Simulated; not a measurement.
(Me2In-mu-CCH)2 (C₈H₁₄In₂). The state is a triplet with charge 0. Geometry PBE-D4/def2-SVP, that of the neutral singlet; atoms count from 1.

```xyz
24

In   -1.012   -0.532    1.177
C    -0.555   -2.606    1.627
C    -2.367    1.058    1.766
C    -1.103   -0.484   -1.174
C    -1.936   -0.851   -2.018
In    1.014    0.532   -1.178
C     2.352   -1.076   -1.760
C     0.593    2.610   -1.650
C     1.098    0.505    1.171
C     1.899    0.872    2.044
H     0.250   -2.940    0.946
H    -0.212   -2.701    2.675
H    -1.450   -3.239    1.473
H    -2.256    1.276    2.846
H    -2.116    1.963    1.182
H    -3.413    0.764    1.556
H    -2.664   -1.172   -2.755
H     2.140   -1.954   -1.121
H     3.406   -0.768   -1.619
H     2.186   -1.345   -2.820
H     1.483    3.235   -1.445
H    -0.246    2.949   -1.013
H     0.309    2.711   -2.715
H     2.600    1.193    2.807
```

In the def2 sets In takes a core potential; there is no spin–orbit coupling. Single mean-field runs in def2-TZVP are fitted with def2-universal-jkfit. At PBE0-D4/def2-TZVP a singlet of charge 0 lies 4.40 eV below the triplet at the same geometry.

Q: Estimate the Mulliken populations from the PBE0/def2-TZVP orbitals of the program.

A: 
```
atom  charge (e)  spin (α − β)
 In1        0.75          0.07
  C2       -0.64          0.08
  C3       -0.65          0.03
  C4       -0.23         -0.01
  C5       -0.25          0.03
 In6        0.76          0.07
  C7       -0.65          0.03
  C8       -0.65          0.08
  C9       -0.23          0.66
 C10       -0.30          1.02
 H11        0.15          0.00
 H12        0.14          0.00
 H13        0.14          0.01
 H14        0.14          0.00
 H15        0.14          0.00
 H16        0.14          0.00
 H17        0.18          0.00
 H18        0.14          0.00
 H19        0.14          0.00
 H20        0.14          0.00
 H21        0.14          0.00
 H22        0.15          0.00
 H23        0.14          0.01
 H24        0.20         -0.05
```
Mulliken values and Mayer orders depend strongly on the basis.

Q: Where does the spin sit?

A: Summed by element: In 0.14, C 1.91, H -0.05, of 2 unpaired in all. Largest on single atoms: C10 1.02, C9 0.66, C8 0.08.

Q: And the Mayer bond orders between bonded heavy atoms (over 0.3)?

A: In1–C2 0.86 (2.17 Å); In1–C3 0.89 (2.17 Å); In1–C4 0.40 (2.35 Å); In1–C9 0.48 (2.35 Å); C4–C5 2.71 (1.24 Å); C4–In6 0.40 (2.35 Å); In6–C7 0.89 (2.17 Å); In6–C8 0.86 (2.17 Å); In6–C9 0.48 (2.35 Å); C9–C10 1.93 (1.24 Å).
